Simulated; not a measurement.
Gas-phase electronic energies from the program, PBE0-D4/def2-TZVP geometries. CCSD(T)/CBS adds triple-zeta CCSD(T) − MP2 to the extrapolated MP2 energy (def2 sets, frozen cores). This one scheme is used for every species. DFT in def2-TZVPP. One conformer a species, not always the lowest. Close contacts that the SMILES don't draw, and that count in the energies: Cl···Al 2.55 Å in `[CH3][Al]([CH3])[O]BCl`.

`[CH3][Al]([CH3])[NH2]` + `OBCl` → `[CH3][Al]([CH3])[O]BCl` + NH₃  (ligand exchange at the Al–N bond)

```csv
level,ΔE (kcal/mol),difference from CCSD(T)/CBS
r2SCAN-D4,-16.4,-0.1
ωB97X-V,-15.6,0.7
ωB97M-V,-16.1,0.2
B2PLYP,-14.4,1.9
PBE,-14.1,2.2
PBE0,-14.5,1.8
HF/def2-TZVPP,-12.7,3.6
SCS-MP2/def2-TZVPP,-15.8,0.5
CCSD/def2-TZVPP,-15.2,1.1
SCS-MP2/def2-QZVPP,-16.0,0.3
CCSD(T)/CBS,-16.3,0
```

Largest T1 diagnostic among the species: 0.012.

The D4 term adds −2.2 kcal/mol with B3LYP and −1.2 kcal/mol with PBE0; it sums over pairs of atoms, weighted by their polarisabilities, and B3LYP, whose exchange is more repulsive, gets the larger term. In def2-TZVPP, CCSD(T) changes the Hartree–Fock value by −3.3 kcal/mol (the triples alone add −0.8 kcal/mol) and MP2 changes it by −3.7 kcal/mol.

B3LYP here is the variant with VWN-RPA as its local correlation; programs differ in this.

CCSD(T)/CBS has its own doubt, a few kJ/mol and more with outer-core shells, so smaller differences from it don't rank the levels.

Wall times of runs on species here (4 to 13 atoms): PBE0-D4/def2-TZVPP single point (4 runs), 0.46 to 2.3 s each on 2 to 4 threads, plus one NVIDIA H100 GPU for one of the runs; CCSD(T)/def2-QZVPP single point (2 runs), 10 s to 4.8 min each on 2 threads. They ran on AMD EPYC 7R13 or Arm Neoverse V1 (where recorded). Some hosts and some GPUs were shared, and the program was a development build.
